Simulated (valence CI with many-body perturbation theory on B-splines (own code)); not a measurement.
## Hs58+: E2, M1 decay

Level of theory: valence CI with perturbative core correlation (CI+MBPT): four valence electrons over a frozen Dirac-Fock core [Kr] 4d10, radial functions for each j: 7 s, 7 p, 7 d, 7 f, 4 g, 2 h, with the one-electron correlation potential Σ1 (screened to all orders), the two-electron term Σ2, the three-electron term Σ3, Breit, model QED; selected single and double excitations, second order for the rest, scaled by the run's own slope (own B-spline code, finite nucleus).

No measured spectrum was set against this ion. As an estimate, large intervals hold to a few tenths of a per cent, small ones and those within an open d or f shell to about a per cent. The list stops below the first excitations out of the core. The start configuration was taken from a lighter ion of the sequence.

Lines 1 to 50 of 120 in falling wavelength, among levels below 318.40 eV, chosen from the decays that carry over 1 % of a level's rate. Wavelengths and rates use the calculated energies. Electric multipoles are in the length gauge, E1 and E2 with the static RPA response of the core. Weak lines are less certain than strong ones. Lines between different terms over intervals too small for the method are left out, as are lines whose strength nearly cancels. Branching is blank where the lifetime is uncertain.

Levels are named by their leading jj configuration (3d3/2^4 stands for four electrons in 3d with j = 3/2), which in mixed levels can hold well under half, so a name can repeat and another be missing. Letters in brackets count levels of one name in rising energy.

```tsv
λ vac (nm)	Upper	Lower	Type	A (s⁻¹)	Branch %
2175	(4f5/2^3 4f7/2) J=8	(4f5/2^3 4f7/2) J=7	M1	6.85e-01	100.0
1456	(4f5/2^3 4f7/2) J=7	(4f5/2^3 4f7/2) J=6 [a]	M1	4.05e+00	100.0
300.4	(4f5/2^3 4f7/2) J=3 [c]	(4f5/2^3 4f7/2) J=4 [c]	M1	3.76e+02	2.3
192.7	(4f5/2^3 4f7/2) J=6 [a]	(4f5/2^3 4f7/2) J=5 [a]	M1	2.36e+03	98.9
178.4	(4f5/2^4) J=2	(4f5/2^4) J=4	E2	4.14e-02	100.0
174.1	(4f5/2^3 4f7/2) J=5 [b]	(4f5/2^3 4f7/2) J=6 [a]	M1	4.63e+02	1.2
159.6	(4f5/2^3 4f7/2) J=2 [c]	(4f5/2^3 4f7/2) J=1 [b]	M1	3.26e+03	7.1
143.0	(4f5/2^3 4f7/2) J=4 [b]	(4f5/2^3 4f7/2) J=3 [b]	M1	2.16e+03	8.4
128.5	(4f5/2^3 4f7/2) J=5 [b]	(4f5/2^3 4f7/2) J=4 [a]	M1	2.31e+03	5.9
122.2	(4f5/2^3 4f7/2) J=4 [b]	(4f5/2^3 4f7/2) J=3 [a]	M1	2.94e+02	1.1
114.2	(4f5/2^3 4f7/2) J=5 [c]	(4f5/2^3 4f7/2) J=4 [b]	M1	2.81e+03	8.8
113.2	(4f5/2^3 4f7/2) J=3 [c]	(4f5/2^3 4f7/2) J=4 [b]	M1	9.66e+02	6.0
112.2	(4f5/2^3 4f7/2) J=4 [c]	(4f5/2^3 4f7/2) J=5 [b]	M1	2.08e+03	5.5
111.1	(4f5/2^3 4f7/2) J=6 [b]	(4f5/2^3 4f7/2) J=5 [b]	M1	9.14e+02	22.3
91.49	(4f5/2^3 4f7/2) J=5 [b]	(4f5/2^3 4f7/2) J=5 [a]	M1	1.98e+03	5.1
89.34	(4f5/2^3 4f7/2) J=4 [b]	(4f5/2^3 4f7/2) J=4 [a]	M1	2.81e+02	1.1
82.17	(4f5/2^3 4f7/2) J=5 [c]	(4f5/2^3 4f7/2) J=5 [b]	M1	1.42e+03	4.5
80.01	(4f5/2^3 4f7/2) J=4 [c]	(4f5/2^3 4f7/2) J=3 [b]	M1	1.76e+04	46.4
79.96	(4f5/2^4) J=0	(4f5/2^4) J=2	E2	9.93e+00	100.0
71.15	(4f5/2^3 4f7/2) J=6 [b]	(4f5/2^3 4f7/2) J=7	M1	1.89e+03	46.2
69.74	(4f5/2^3 4f7/2) J=4 [b]	(4f5/2^3 4f7/2) J=5 [a]	M1	8.67e+02	3.4
69.59	(4f5/2^3 4f7/2) J=3 [c]	(4f5/2^3 4f7/2) J=2 [b]	M1	1.51e+03	9.4
68.94	(4f5/2^3 4f7/2) J=2 [c]	(4f5/2^3 4f7/2) J=2 [b]	M1	3.70e+03	8.1
67.83	(4f5/2^3 4f7/2) J=6 [b]	(4f5/2^3 4f7/2) J=6 [a]	M1	6.91e+02	16.9
63.18	(4f5/2^3 4f7/2) J=3 [c]	(4f5/2^3 4f7/2) J=3 [b]	M1	4.19e+03	26.0
62.36	(4f5/2^2 4f7/2^2) J=3 [b]	(4f5/2^3 4f7/2) J=3 [c]	M1	8.89e+03	2.6
60.20	(4f5/2^3 4f7/2) J=3 [c]	(4f5/2^3 4f7/2) J=2 [a]	M1	4.68e+03	29.1
59.88	(4f5/2^3 4f7/2) J=4 [c]	(4f5/2^3 4f7/2) J=4 [a]	M1	5.94e+03	15.6
59.71	(4f5/2^3 4f7/2) J=2 [c]	(4f5/2^3 4f7/2) J=2 [a]	M1	2.23e+03	4.9
58.75	(4f5/2^3 4f7/2) J=3 [c]	(4f5/2^3 4f7/2) J=3 [a]	M1	6.92e+02	4.3
58.29	(4f5/2^3 4f7/2) J=2 [c]	(4f5/2^3 4f7/2) J=3 [a]	M1	1.89e+03	4.1
55.83	(4f5/2^3 4f7/2) J=5 [c]	(4f5/2^3 4f7/2) J=6 [a]	M1	1.25e+03	3.9
55.00	(4f5/2^2 4f7/2^2) J=5 [b]	(4f5/2^3 4f7/2) J=6 [b]	M1	6.69e+03	
53.27	(4f5/2^2 4f7/2^2) J=4 [c]	(4f5/2^3 4f7/2) J=4 [c]	M1	3.31e+04	4.5
51.64	(4f5/2^2 4f7/2^2) J=3 [b]	(4f5/2^3 4f7/2) J=4 [c]	M1	1.56e+04	4.6
50.39	(4f5/2^3 4f7/2) J=4 [c]	(4f5/2^3 4f7/2) J=5 [a]	M1	4.09e+02	1.1
50.18	(4f5/2^3 4f7/2) J=6 [b]	(4f5/2^3 4f7/2) J=5 [a]	M1	5.93e+02	14.5
50.12	(4f5/2^3 4f7/2) J=5 [c]	(4f5/2^3 4f7/2) J=4 [a]	M1	3.14e+03	9.9
49.93	(4f5/2^3 4f7/2) J=3 [c]	(4f5/2^3 4f7/2) J=4 [a]	M1	6.32e+02	3.9
47.95	(4f5/2^2 4f7/2^2) J=0 [a]	(4f5/2^3 4f7/2) J=1 [b]	M1	3.04e+04	15.6
44.58	(4f5/2^2 4f7/2^2) J=5 [a]	(4f5/2^3 4f7/2) J=5 [b]	M1	8.92e+04	11.9
44.05	(4f5/2^2 4f7/2^2) J=4 [b]	(4f5/2^3 4f7/2) J=4 [b]	M1	3.52e+04	7.3
43.32	(4f5/2^2 4f7/2^2) J=6 [a]	(4f5/2^3 4f7/2) J=6 [a]	M1	8.42e+04	8.5
43.29	(4f5/2^3 4f7/2) J=5 [c]	(4f5/2^3 4f7/2) J=5 [a]	M1	2.88e+03	9.1
41.35	(4f5/2^3 4f7/2) J=1 [b]	(4f5/2^4) J=0	M1	3.46e+05	92.9
41.20	(4f5/2^3 4f7/2) J=1 [a]	(4f5/2^4) J=2	M1	2.65e+05	100.0
41.19	(4f5/2^2 4f7/2^2) J=4 [c]	(4f5/2^3 4f7/2) J=4 [b]	M1	1.44e+04	2.0
40.21	(4f5/2^2 4f7/2^2) J=3 [b]	(4f5/2^3 4f7/2) J=4 [b]	M1	6.29e+04	18.5
39.60	(4f5/2^3 4f7/2) J=5 [a]	(4f5/2^4) J=4	M1	5.45e+05	100.0
39.51	(4f5/2^2 4f7/2^2) J=2 [a]	(4f5/2^3 4f7/2) J=2 [b]	M1	8.36e+03	1.0
```

Timing: the calculation behind this took 2.2 min of wall time on one thread of Intel Xeon at 2.3 GHz. The host was shared with other jobs, which can slow a run.
